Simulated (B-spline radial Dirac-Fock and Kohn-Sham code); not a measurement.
**Form factor and incoherent scattering function of Md⁹⁴⁺**

System: Md⁹⁴⁺ in the configuration [He] 2s2 2p3.

Input of the calculation (task.json; shells as n, l, electrons):

```json
{"items": [{
  "Z": 101,
  "q": 94,
  "cfg": [[1, 0, 2], [2, 0, 2], [2, 1, 3]],
  "A": 258,
  "rrms": 5.8921,
  "do": ["scatter"],
  "s": [0.0, 0.05, 0.1, 0.15, 0.2, 0.25, 0.3, 0.35, 0.4, 0.45, 0.5, 0.6, 0.7, 0.8, 0.9, 1.0, 1.1, 1.2, 1.4, 1.6, 1.8, 2.0, 2.5, 3.0, 3.5, 4.0, 5.0, 6.0],
  "pz": [0, 0.1, 0.2, 0.3, 0.4, 0.5, 0.6, 0.8, 1.0, 1.2, 1.4, 1.6, 1.8, 2.0, 2.5, 3.0, 4.0, 5.0, 7.0, 10.0, 15.0, 20.0, 30.0, 40.0, 60.0, 100.0],
  "hv_scatter": [1000, 2000, 5000, 10000, 100000, 200000, 500000, 1000000]
}]}
```

Run with: `python xray_run.py task.json out`

Calculated with a B-spline atomic structure program, using relativistic Hartree-Fock (Dirac-Fock) wave functions, averaged over the configuration. f₀ is the Fourier transform of the spherical electron density, S the Waller-Hartree incoherent function, and s = sin θ/λ.

```
s (Å⁻¹)     f₀      S
      0  7.000  0.000
   0.05  7.000  0.000
    0.1  6.999  0.001
   0.15  6.998  0.003
    0.2  6.996  0.005
   0.25  6.994  0.009
    0.3  6.991  0.012
   0.35  6.988  0.017
    0.4  6.984  0.022
   0.45  6.980  0.028
    0.5  6.975  0.034
    0.6  6.965  0.049
    0.7  6.952  0.066
    0.8  6.937  0.086
    0.9  6.921  0.109
      1  6.902  0.134
    1.1  6.882  0.162
    1.2  6.860  0.192
    1.4  6.810  0.259
    1.6  6.753  0.336
    1.8  6.690  0.420
      2  6.621  0.513
    2.5  6.421  0.775
      3  6.190  1.073
    3.5  5.934  1.395
      4  5.658  1.730
      5  5.077  2.407
      6  4.493  3.041
```

f₀ starts at the number of electrons, 7. The sum of ⟨r²⟩ over the electrons is 0.01343 bohr².
